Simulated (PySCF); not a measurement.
Screening by computed properties: pick the candidate that meets the target.

Each SMILES stands for a single optimised conformer of the isolated species, non-relativistic unless stated; the electronic structure was computed with PySCF and density fitting.

The conformers computed, where there is a choice (atom-mapped SMILES and torsion angles):
- `[N:1]#[C:2][C@@H:3]1[CH2:4][Si@H:5]1[SiH:6]([NH2:7])[NH2:8]`: C4–Si5–Si6–N7 -38°, H–N7–Si6–Si5 -47°, H–N7–Si6–Si5 173°, H–N8–Si6–Si5 165°, H–N8–Si6–Si5 -56°
- `[CH:1]#[C:2][Si:3]([OH:4])([OH:5])[SiH2:6][CH:7]=[CH2:8]`: C2–Si3–Si6–C7 -147°, Si3–Si6–C7–C8 11°, H–O4–Si3–C2 -61°, H–O5–Si3–C2 -73°
- `[O:1]=[C:2]([Cl:3])[c:4]1[cH:5][cH:6][cH:7][c:8]([F:9])[cH:10]1`: O1–C2–C4–C5 0°
- `[CH2:1]=[N:2][Si@@:3]([CH3:4])([NH2:5])[SiH2:6][C:7]#[N:8]`: C1–N2–Si3–C4 117°, N2–Si3–Si6–C7 34°, H–N5–Si3–N2 59°, H–N5–Si3–N2 -75°
- `[F:1][c:2]1[cH:3][s:4][cH:5][c:6]1[CH:7]([F:8])[F:9]`: C5–C6–C7–F8 59°
- `[CH2:1]=[N:2][CH2:3][SiH2:4][SiH2:5][OH:6]`: C1–N2–C3–Si4 -111°, N2–C3–Si4–Si5 -49°, C3–Si4–Si5–O6 21°, H–O6–Si5–Si4 0°
- `[F:1][CH:2]([CH:3]([Cl:4])[Cl:5])[CH:6]([Cl:7])[Cl:8]`: F1–C2–C3–Cl4 -176°, F1–C2–C6–Cl7 -60°

The conformers of `N#C[C@@H]1C[Si@@H](N)N[SiH2]1` aren't listed.

(1) Wanted: lowest singlet excitation below 5.2 eV (TDDFT PBE0/def2-SVPD) and HOMO energy below -7.7 eV (PBE0/def2-SVPD), at GFN2-xTB geometries. Which candidate meets both?
A. `FC(c1cscc1F)F`
B. `C#C[Si](O)(O)[SiH2]C=C`
C. `C=N[Si@@](C)(N)[SiH2]C#N`
D. `c1c(F)cccc1C(=O)Cl`
E. `N#C[C@@H]1C[Si@H]1[SiH](N)N`
F. `FC(C(Cl)Cl)C(Cl)Cl`
G. `C=NC[SiH2][SiH2]O`

(2) Wanted: electronic spatial extent ⟨r²⟩ about the centre of nuclear charge above 1700 bohr² (PBE0/def2-SVPD) and static isotropic polarisability above 108 au (PBE0/def2-SVPD), at GFN2-xTB geometries. Which candidate meets both?
A. `C=NC[SiH2][SiH2]O`
B. `[SiH]([Si@@H]1C[C@H]1C#N)(N)N`
C. `Fc1cscc1C(F)F`
D. `N(=C)[Si@@]([SiH2]C#N)(C)N`
E. `O=C(Cl)C1=CC=CC(F)=C1`
F. `C#C[Si](O)(O)[SiH2]C=C`

(3) Wanted: lowest triplet excitation (Tamm–Dancoff) between 5 eV and 6.1 eV (TDA PBE0/def2-SVPD) and HOMO–LUMO gap above 6.7 eV (PBE0/def2-SVPD), at GFN2-xTB geometries. Which candidate meets both?
A. `FC(C(Cl)Cl)C(Cl)Cl`
B. `N#C[C@@H]1C[Si@H]1[SiH](N)N`
C. `Fc1cscc1C(F)F`
D. `N#C[C@H]1[SiH2]N[Si@@H](C1)N`
E. `O=C(Cl)c1cccc(F)c1`
F. `C=N[Si@@](C)(N)[SiH2]C#N`
G. `[Si](O)([SiH2]C=C)(C#C)O`

Results:

(1) D. Computed values:
```
                    species  lowest singlet excitation  HOMO energy
   C=N[Si@@](C)(N)[SiH2]C#N                    3.98 eV     -7.02 eV
         c1c(F)cccc1C(=O)Cl                    4.43 eV     -7.97 eV
          C=NC[SiH2][SiH2]O                    5.03 eV     -7.65 eV
N#C[C@@H]1C[Si@H]1[SiH](N)N                    5.33 eV     -7.18 eV
              FC(c1cscc1F)F                    5.51 eV     -7.51 eV
     C#C[Si](O)(O)[SiH2]C=C                    5.87 eV     -7.83 eV
         FC(C(Cl)Cl)C(Cl)Cl                    6.80 eV     -9.04 eV
```

(2) B. Computed values:
```csv
species,electronic spatial extent ⟨r²⟩ about the centre of nuclear charge,static isotropic polarisability
C=NC[SiH2][SiH2]O,1035 bohr²,93.1 au
Fc1cscc1C(F)F,1347 bohr²,75.3 au
N(=C)[Si@@]([SiH2]C#N)(C)N,1532 bohr²,109.0 au
C#C[Si](O)(O)[SiH2]C=C,1599 bohr²,106.1 au
O=C(Cl)C1=CC=CC(F)=C1,1779 bohr²,98.0 au
[SiH]([Si@@H]1C[C@H]1C#N)(N)N,1842 bohr²,111.8 au
```

(3) D. Computed values:
| species | lowest triplet excitation (Tamm–Dancoff) | HOMO–LUMO gap |
| --- | --- | --- |
| C=N[Si@@](C)(N)[SiH2]C#N | 3.39 eV | 5.94 eV |
| O=C(Cl)c1cccc(F)c1 | 3.51 eV | 5.44 eV |
| Fc1cscc1C(F)F | 3.71 eV | 6.25 eV |
| N#C[C@@H]1C[Si@H]1[SiH](N)N | 4.11 eV | 6.09 eV |
| [Si](O)([SiH2]C=C)(C#C)O | 4.31 eV | 7.11 eV |
| N#C[C@H]1[SiH2]N[Si@@H](C1)N | 6.00 eV | 7.64 eV |
| FC(C(Cl)Cl)C(Cl)Cl | 6.20 eV | 8.23 eV |

Time and hardware: 8 timed runs behind this (TDDFT PBE0/def2-SVPD; inputs of 11 to 17 atoms) took 25 to 99 s of wall time each (median 86 s), on one thread of various Arm Neoverse and Intel Xeon processors (where recorded). Some hosts were shared, so the times are rough.
